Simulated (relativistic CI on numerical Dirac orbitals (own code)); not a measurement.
**Electric-dipole lines of Rg⁶⁶⁺**

Method of calculation: Dirac-Coulomb-Breit CI, KLI orbitals optimised for each configuration, QED by a radiative potential, unscaled Slater integrals (own radial code, finite nucleus).

Configurations in the expansion (outside the closed core [Ar] 3d10): 4s2.4p6.4d9, 4s2.4p6.4d8.4f, 4s2.4p5.4d10, 4s2.4p5.4d9.4f, 4s.4p6.4d10, 4s.4p6.4d9.4f, 4s2.4p6.4d8.5s, 4s2.4p6.4d7.4f.5s, 4s2.4p6.4d8.5p, 4s2.4p6.4d8.5d, 4s2.4p5.4d9.5s, 4s2.4p6.4d7.5s2, 4s2.4p6.4d6.4f.5s2, 4s2.4p5.4d7.4f.5s2, 4s.4p6.4d7.4f.5s2. Double excitations out of closed p, d and f shells are left out; levels of such configurations are missing from the list, as are those of other unlisted configurations, and high levels can miss mixing partners.

| λ vac (Å) | Lower | Upper | A (s⁻¹) | log gf | S velocity/length |
| --- | --- | --- | --- | --- | --- |
| 8.2714 | 4s2.4p6.4d9 2D_5/2 [1] | 4s2.4p6.4d8.5p 4D°_3/2 [185] | 2.01e+13 | -0.08 | 0.91 |
| 8.2727 | 4s2.4p6.4d9 2D_5/2 [1] | 4s2.4p6.4d8.5p 2F°_7/2 [184] | 2.08e+13 | 0.23 | 0.92 |
| 8.2959 | 4s2.4p6.4d9 2D_5/2 [1] | 4s2.4p6.4d8.5p 2D°_5/2 [181] | 1.41e+13 | -0.06 | 0.92 |
| 8.3401 | 4s2.4p6.4d9 2D_5/2 [1] | 4s2.4p6.4d8.5p 4F°_5/2 [179] | 7.70e+12 | -0.32 | 0.92 |
| 10.453 | 4s2.4p6.4d9 2D_3/2 [2] | 4s2.4p5.4d10 2P°_1/2 [164] | 6.25e+13 | 0.31 | 0.99 |
| 20.959 | 4s2.4p5.4d10 2P°_3/2 [29] | 4s2.4p5.4d9.4f 2D_5/2 [149] | 9.05e+12 | 0.55 | 0.72 |
| 21.191 | 4s2.4p6.4d9 2D_5/2 [1] | 4s2.4p6.4d8.4f 2P°_3/2 [65] | 1.65e+13 | 0.65 | 0.79 |
| 21.503 | 4s2.4p6.4d9 2D_5/2 [1] | 4s2.4p6.4d8.4f 2D°_5/2 [60] | 1.16e+13 | 0.68 | 0.71 |
| 21.529 | 4s2.4p6.4d9 2D_5/2 [1] | 4s2.4p6.4d8.4f 2F°_7/2 [59] | 1.26e+13 | 0.84 | 0.80 |
| 21.600 | 4s2.4p6.4d9 2D_3/2 [2] | 4s2.4p6.4d8.4f 2F°_5/2 [83] | 1.15e+13 | 0.69 | 0.80 |
| 21.903 | 4s2.4p6.4d9 2D_3/2 [2] | 4s2.4p6.4d8.4f 2D°_3/2 [78] | 8.85e+12 | 0.41 | 0.71 |
| 23.963 | 4s2.4p6.4d8.4f 2F°_5/2 [3] | 4s2.4p5.4d9.4f 4D_3/2 [97] | 2.97e+12 | 0.01 | 0.86 |
| 24.033 | 4s2.4p6.4d8.4f 4P°_3/2 [4] | 4s2.4p5.4d9.4f 4P_1/2 [99] | 6.27e+12 | 0.04 | 0.87 |
| 24.102 | 4s2.4p6.4d8.4f 2H°_11/2 [20] | 4s2.4p5.4d9.4f 2G_9/2 [120] | 3.23e+12 | 0.45 | 0.87 |
| 24.115 | 4s2.4p6.4d8.4f 4I°_15/2 [15] | 4s2.4p5.4d9.4f 4H_13/2 [116] | 5.76e+12 | 0.85 | 0.86 |
| 24.139 | 4s2.4p6.4d8.4f 2I°_13/2 [6] | 4s2.4p5.4d9.4f 2H_11/2 [100] | 5.97e+12 | 0.80 | 0.86 |
| 24.177 | 4s2.4p6.4d8.4f 4F°_7/2 [5] | 4s2.4p5.4d9.4f 4F_5/2 [96] | 3.36e+12 | 0.25 | 0.88 |
| 24.190 | 4s2.4p6.4d8.4f 4H°_13/2 [18] | 4s2.4p5.4d9.4f 4G_11/2 [118] | 4.36e+12 | 0.66 | 0.86 |
| 24.255 | 4s2.4p6.4d8.4f 4H°_11/2 [9] | 4s2.4p5.4d9.4f 4G_9/2 [101] | 5.19e+12 | 0.66 | 0.87 |
| 24.256 | 4s2.4p6.4d8.4f 2H°_9/2 [12] | 4s2.4p5.4d9.4f 2G_7/2 [104] | 3.18e+12 | 0.35 | 0.87 |
| 24.280 | 4s2.4p6.4d8.4f 4G°_11/2 [24] | 4s2.4p5.4d9.4f 2G_9/2 [123] | 3.33e+12 | 0.47 | 0.87 |
| 24.342 | 4s2.4p6.4d8.4f 4G°_9/2 [7] | 4s2.4p5.4d9.4f 2G_7/2 [98] | 4.57e+12 | 0.51 | 0.87 |
| 24.601 | 4s2.4p6.4d8.4f 2F°_7/2 [28] | 4s2.4p5.4d9.4f 2D_5/2 [127] | 4.37e+12 | 0.38 | 0.83 |
| 24.655 | 4s2.4p6.4d8.4f 4I°_13/2 [49] | 4s2.4p5.4d9.4f 4H_11/2 [143] | 3.21e+12 | 0.55 | 0.88 |
| 24.705 | 4s2.4p6.4d8.4f 4I°_11/2 [33] | 4s2.4p5.4d9.4f 4H_9/2 [132] | 2.92e+12 | 0.43 | 0.87 |
| 24.762 | 4s2.4p6.4d8.4f 2F°_7/2 [26] | 4s2.4p5.4d9.4f 2F_7/2 [125] | 3.01e+12 | 0.35 | 0.93 |
| 24.795 | 4s2.4p6.4d8.4f 2F°_5/2 [14] | 4s2.4p5.4d9.4f 2F_5/2 [105] | 2.90e+12 | 0.21 | 0.92 |
| 24.798 | 4s2.4p6.4d8.4f 2K°_13/2 [37] | 4s2.4p5.4d9.4f 2I_11/2 [133] | 3.60e+12 | 0.60 | 0.83 |
| 24.805 | 4s2.4p6.4d8.4f 2F°_5/2 [3] | 4s2.4p5.4d9.4f 2D_3/2 [91] | 1.84e+12 | -0.17 | 0.90 |
| 24.807 | 4s2.4p6.4d8.4f 2K°_15/2 [54] | 4s2.4p5.4d9.4f 2I_13/2 [145] | 3.53e+12 | 0.66 | 0.83 |
| 24.850 | 4s2.4p6.4d8.4f 2I°_11/2 [44] | 4s2.4p5.4d9.4f 2H_9/2 [138] | 3.45e+12 | 0.50 | 0.84 |
| 24.935 | 4s2.4p6.4d8.4f 4G°_11/2 [24] | 4s2.4p5.4d9.4f 4G_11/2 [118] | 1.72e+12 | 0.28 | 0.93 |
| 25.340 | 4s2.4p6.4d8.4f 4G°_9/2 [7] | 4s2.4p5.4d9.4f 4G_9/2 [89] | 1.42e+12 | 0.14 | 0.94 |
| 25.363 | 4s2.4p6.4d8.4f 4F°_7/2 [5] | 4s2.4p5.4d9.4f 4F_7/2 [88] | 1.18e+12 | -0.04 | 0.93 |
| 25.416 | 4s2.4p6.4d8.4f 4H°_11/2 [9] | 4s2.4p5.4d9.4f 4H_11/2 [90] | 1.21e+12 | 0.15 | 0.95 |
| 25.438 | 4s2.4p6.4d8.4f 2G°_7/2 [10] | 4s2.4p5.4d9.4f 2G_7/2 [92] | 1.35e+12 | 0.02 | 0.91 |
| 25.480 | 4s2.4p6.4d8.4f 2H°_9/2 [12] | 4s2.4p5.4d9.4f 2H_9/2 [95] | 2.08e+12 | 0.31 | 0.93 |
| 25.616 | 4s2.4p6.4d8.4f 2H°_11/2 [20] | 4s2.4p5.4d9.4f 4G_11/2 [106] | 1.55e+12 | 0.26 | 0.95 |
| 25.695 | 4s2.4p6.4d8.4f 2I°_13/2 [6] | 4s2.4p5.4d9.4f 2I_13/2 [87] | 1.33e+12 | 0.27 | 0.97 |
| 25.885 | 4s2.4p6.4d8.4f 4I°_15/2 [15] | 4s2.4p5.4d9.4f 4I_15/2 [102] | 1.29e+12 | 0.32 | 0.98 |
| 26.795 | 4s2.4p6.4d9 2D_3/2 [2] | 4s2.4p6.4d8.4f 2P°_1/2 [72] | 3.54e+12 | -0.12 | 0.67 |
| 26.808 | 4s2.4p6.4d9 2D_3/2 [2] | 4s2.4p6.4d8.4f 2D°_3/2 [71] | 2.67e+12 | 0.06 | 0.66 |
| 27.241 | 4s2.4p6.4d9 2D_3/2 [2] | 4s2.4p6.4d8.4f 2F°_5/2 [70] | 1.91e+12 | 0.11 | 0.76 |
| 27.289 | 4s2.4p6.4d9 2D_5/2 [1] | 4s2.4p6.4d8.4f 2F°_7/2 [28] | 1.80e+12 | 0.21 | 0.76 |
| 27.312 | 4s2.4p6.4d9 2D_5/2 [1] | 4s2.4p6.4d8.4f 2F°_5/2 [27] | 1.80e+12 | 0.08 | 0.65 |

Terms are leading LS components. Brackets give the number of a level in order of energy, since labels repeat. The list gives strong lines, with weight on those to low levels, among the lowest 200 of 2742 levels, so that lines to higher ones, which can be the strongest, are missing. Levels whose partners in the same complex of configurations lie outside the list can be far off, and so can their lines. Rates are taken at the computed energies, electric ones in the length gauge. A velocity-to-length ratio far from 1 marks an uncertain rate.

At this charge energies of transitions that change n are usually good to better than 1 %, and those within a shell (Δn = 0) to a few per cent.

LS names give the leading component of a level, which can be under half, so a name can repeat, a term be missing and a line seem to break the LS rules.

The run behind this took 1.4 s on one thread of Intel Xeon 6975P-C (Granite Rapids). The host was shared with other jobs, which can slow a run.
